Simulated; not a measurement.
Computed with an electronic-structure code on PBE0-D4/def2-TZVP structures; ΔE is electronic, products minus reactants. CBS: MP2 limit from def2 TZ/QZ plus the TZ coupled-cluster correction, frozen cores. This one scheme is used for every species. Functionals use def2-TZVPP. One conformer a species, not always the lowest.

Consider the ligand exchange at the Al–C bond: `C[S][Al]([CH3])[F]` + NH₃ → `C[S][Al]([NH2])[F]` + CH₄.

CCSD(T)/CBS gives -90.0 kJ/mol.

(1) Another level gave -92.8 kJ/mol. Which?
A. MP2/def2-TZVPP
B. ωB97M-V/def2-TZVPP
C. PBE/def2-TZVPP
D. HF/def2-TZVPP

Largest T1 diagnostic among the species: 0.011.

## Answers

(1) A. MP2/def2-TZVPP -92.8, PBE -83.1, ωB97M-V -88.6, HF/def2-TZVPP -102.8 kJ/mol.

From PBE to PBE0 (25 % exact exchange), in def2-TZVPP and without D4, ΔE moves by −3.1 kJ/mol. In def2-TZVPP, CCSD(T) changes the Hartree–Fock value by +12.2 kJ/mol (the triples alone add +1.8 kJ/mol) and MP2 changes it by +10.0 kJ/mol.

CCSD(T)/CBS has its own doubt, a few kJ/mol and more with outer-core shells, so smaller differences from it don't rank the levels.

Wall times of runs on species here (4 to 11 atoms): PBE0-D4/def2-TZVPP single point (4 runs), 0.25 to 2.9 s each; CCSD(T)/def2-TZVPP single point (4 runs), 0.55 s to 2.1 min each. They ran on 2 to 4 threads of various AMD EPYC and Arm Neoverse processors (where recorded). Some hosts were shared, so the times are rough. The program was a development build.
